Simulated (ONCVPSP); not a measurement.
Pa, ONCV: configuration errors across variants

| Item | Value |
| --- | --- |
| Element | protactinium |
| Generator | ONCVPSP 4.0.1 |
| Type | optimised norm-conserving Vanderbilt (ONCV) |
| Functional | PBE |
| Relativity | scalar-relativistic |
| Frozen core | [Xe] 4f14 5d10 |
| Valence charge | 13 |
| Reference configuration | 5f2 6s2 6p6 6d1 7s1.5 (charge +0.5) |
| Partial waves | 6s+7s: rc 2.30 bohr, ncon 4, nbas 7, qcut 6.3 1/bohr, 2 projectors; 6p: rc 3.10 bohr, ncon 4, nbas 8, qcut 3.9 1/bohr, 1 projector; 6d: rc 2.75 bohr, ncon 3, nbas 8, qcut 3.8 1/bohr, 2 projectors, debl 0.5 Ha; 5f: rc 2.05 bohr, ncon 3, nbas 7, qcut 8.5 1/bohr, 2 projectors, debl 1.4 Ha |
| Local potential | polynomial inside 1.95 bohr (lpopt 5, dvloc0 4 Ha) |
| Core correction | Teter function, fcfact 5.25, rcfact 1.3 |

All-electron excitation energies from the reference (eV): (1) 5f2 6s2 6p6 6d1 7s2 -2.674; (2) 5f2 6s2 6p6 6d1 7s1 3.915; (3) 5f2 6s2 6p6 6d1 7s0 15.740.

Errors AE − PS in meV (a dash: test not solved or not reliable):

| change | (1) | (2) | (3) | bound ghosts | GHOST(+) flags above zero |
| --- | --- | --- | --- | --- | --- |
| base | +1.6 | -2.0 | -6.7 | none | s |
| f: rc 1.52; local potential polynomial inside 1.52 bohr (lpopt 5, dvloc0 4 Ha) | +1.6 | -2.0 | -6.7 | none | s |
| f: rc 1.7; local potential polynomial inside 1.70 bohr (lpopt 5, dvloc0 4 Ha) | +1.6 | -2.0 | -6.7 | none | s |
| f: rc 1.98 | +1.6 | -2.0 | -6.7 | none | s |
| f: rc 2.14 | +1.6 | -2.0 | -6.7 | none | s |
| f: rc 2.7 | +1.5 | -2.1 | -6.9 | none | s |
| f: rc 2.98 | +1.5 | -2.1 | -7.2 | none | s |

Q: Give the same row for: f: rc 2.52.

A: +1.5, -2.1, -6.8; bound ghosts: none; GHOST(+) flags above zero: s.

Cost: 6 timed runs behind this took 6.4 to 6.5 s of wall time each (median 6.5 s), on one thread (processor not recorded).
